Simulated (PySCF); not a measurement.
From results back to the method.

Compound: ZnBr2(THF)2, C₈H₁₆Br₂O₂Zn (singlet state).
SMILES: `[Br][Zn]([Br])(<-[O]1CCCC1)<-[O]1CCCC1`

The closed-shell ground state was solved 3 times with PySCF (density fitting, gas phase), always in the pcSseg-1 (pcSseg-2 on Zn) basis (405 functions), with these functionals: B3LYP, PBE and PBE0. Geometry: PBE0-D3(BJ)/def2-SVP; no solvent, vibrations or thermal averaging. The calculation is non-relativistic and has no spin–orbit coupling, an omission that weighs most on bromine.

| row | total energy (Eh) | HOMO (eV) | LUMO (eV) | dipole (D) |
| --- | --- | --- | --- | --- |
| P | -7390.5977 | -5.73 | -0.42 | 6.79 |
| Q | -7390.8319 | -7.01 | 0.52 | 7.09 |
| R | -7392.3402 | -6.66 | 0.26 | 6.99 |

**Question.** Which functional belongs to which row?

**Answer.** P = PBE, Q = PBE0, R = B3LYP. By rising HOMO–LUMO gap: PBE (GGA) 5.31 eV; B3LYP (global hybrid, 20 % exact exchange) 6.92 eV; PBE0 (global hybrid, 25 % exact exchange) 7.53 eV. Total energies of different functionals aren't bounds to one another; each is stationary for its own functional.

Wall times with 29 atoms in the input: B3LYP/pcSseg-1 Zn:pcSseg-2 NMR shielding, 77 s; PBE/pcSseg-1 Zn:pcSseg-2 NMR shielding, 78 s; PBE0/pcSseg-1 Zn:pcSseg-2 NMR shielding, 98 s. They ran on 2 threads of AMD EPYC 9R45. The times give a sense of scale, and aren't a controlled comparison. The hosts were shared with other jobs.
